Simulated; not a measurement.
`C[Si](O)(F)[SiH3]` + H₂S → `C[Si](F)([SiH3])S` + H₂O  (ligand exchange at the Si–O bond)

Gas-phase electronic energies from the program, PBE0-D4/def2-TZVP geometries. CCSD(T)/CBS is the MP2 limit (def2-TZVPP, def2-QZVPP) plus CCSD(T) − MP2 in def2-TZVPP, frozen cores. This one scheme is used for every species. Functionals use def2-TZVPP. B3LYP here is the variant with VWN-RPA as its local correlation; programs differ in this. Each species was taken in one conformer, which may not be the lowest.

| level | ΔE (kJ/mol) | difference from CCSD(T)/CBS |
| --- | --- | --- |
| PBE-D4 | 26.6 | -10.1 |
| B3LYP-D4 | 40.5 | 3.8 |
| ωB97X-V | 41.4 | 4.7 |
| B2PLYP | 45.1 | 8.4 |
| PBE | 30.8 | -5.9 |
| r2SCAN | 38.1 | 1.4 |
| PBE0 | 33.6 | -3.1 |
| B3LYP | 47.5 | 10.8 |
| MP2/def2-TZVPP | 37.1 | 0.4 |
| CCSD/def2-TZVPP | 45.9 | 9.2 |
| CCSD(T)/def2-TZVPP | 42.1 | 5.4 |
| HF/def2-QZVPP | 60.6 | 23.9 |
| MP2/def2-QZVPP | 34.3 | -2.4 |
| HF/CBS(def2) | 60.7 | 24.0 |
| MP2/CBS(def2) | 31.7 | -5.0 |
| CCSD/CBS(def2) | 40.5 | 3.8 |
| CCSD(T)/CBS | 36.7 | 0 |

Largest T1 diagnostic among the species: 0.012.

The D4 term adds −7.0 kJ/mol with B3LYP and −3.9 kJ/mol with PBE0; it sums over pairs of atoms, weighted by their polarisabilities, and B3LYP, whose exchange is more repulsive, gets the larger term. In def2-TZVPP, CCSD(T) changes the Hartree–Fock value by −17.6 kJ/mol (the triples alone add −3.8 kJ/mol) and MP2 changes it by −22.6 kJ/mol.

CCSD(T)/CBS has its own doubt, a few kJ/mol and more with outer-core shells, so smaller differences from it don't rank the levels.

Wall times of runs on species here (3 to 12 atoms): PBE-D4/def2-TZVPP single point (4 runs), 0.2 to 2.8 s each; B3LYP-D4/def2-TZVPP single point (4 runs), 0.25 to 6 s each; wB97X-V/def2-TZVPP single point (4 runs), 0.45 to 9.5 s each; CCSD(T)/def2-TZVPP single point (4 runs), 0.3 s to 3.8 min each. They ran on 2 to 4 threads of Arm Neoverse V1 or Arm Neoverse V2 (where recorded). Some hosts were shared, and the program was a development build.
